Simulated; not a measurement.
`ClB(Cl)B1CN1` + `N=C=O` → `O=C=NB(Cl)Cl` + `B1CN1` at 500 K and 1 bar (cleavage of the B–B bond).

Program: an electronic-structure code. Geometries: PBE0-D4/def2-TZVP. ΔE: electronic, gas phase. CCSD(T)/CBS is the MP2 limit (def2-TZVPP, def2-QZVPP) plus CCSD(T) − MP2 in def2-TZVPP, frozen cores. This one scheme is used for every species. One conformer a species, not always the lowest.

| species | CCSD(T)/CBS energy (Eh) | H − E (kJ/mol) | S (J/(mol·K)) |
| --- | --- | --- | --- |
| `ClB(Cl)B1CN1` | -1063.75794 | 184.0 | 430.0 |
| `N=C=O` | -168.51995 | 77.7 | 264.2 |
| `O=C=NB(Cl)Cl` | -1112.39409 | 91.9 | 394.4 |
| `B1CN1` | -119.91915 | 167.6 | 290.3 |

H − E and S are ideal-gas, rigid-rotor, harmonic terms from PBE0-D4/def2-TZVP, for one conformer and one mirror image of each species. 1 Eh = 2625.50 kJ/mol, R = 8.31446 J/(mol·K).

Problem. By hand: ΔE, ΔH, ΔS and ΔG.

Solution. ΔE = (-1112.39409) + (-119.91915) − (-1063.75794) − (-168.51995) = -0.03535 Eh = -92.8 kJ/mol. Δ(H − E) = 91.9 + 167.6 − 184.0 − 77.7 = -2.2, so ΔH = -95.0 kJ/mol. ΔS = 394.4 + 290.3 − 430.0 − 264.2 = -9.5 J/(mol·K). ΔG = -95.0 − 500 × (-9.5)/1000 = -90.2 kJ/mol.

Problem. By hand: the equilibrium constant, and the temperature at which ΔG would vanish if ΔH and ΔS stayed fixed.

Solution. log₁₀ K = −ΔG/(RT ln 10) = 9.4. ΔG = 0 at ΔH/ΔS = 10000 K, far beyond where these terms or the molecules hold.

The number of gas molecules stays the same, so ΔS is small and ΔH decides. A doubt of 5 kJ/mol in ΔE shifts log₁₀ K by 0.5 here. Other conformers and mirror images would add mixing entropy, several J/(mol·K) or more a flexible species. Modes under 60 cm⁻¹, often nearly free rotors, make the harmonic entropy too high. These are equilibria of isolated gas molecules and say nothing of rates. Largest T1 diagnostic: 0.018 (customary marks: 0.02 for closed shells, 0.045 for open ones).

Wall-clock times of runs on species here (4 to 9 atoms): PBE0-D4/def2-TZVPP single point (4 runs), 1.1 to 3.8 s each on 2 to 4 threads; PBE0-D4/def2-TZVP relaxation (4 runs), 7 to 45 s each on 2 to 4 threads; CCSD(T)/def2-TZVPP single point (4 runs), 3.2 s to 2.6 min each on 2 to 4 threads; CCSD(T)/def2-QZVPP single point (2 runs), 28 s to 8.6 min each on 2 threads. They ran on Arm Neoverse V2 or Intel Xeon Platinum 8581C (where recorded). Some hosts were shared, and the program was a development build.
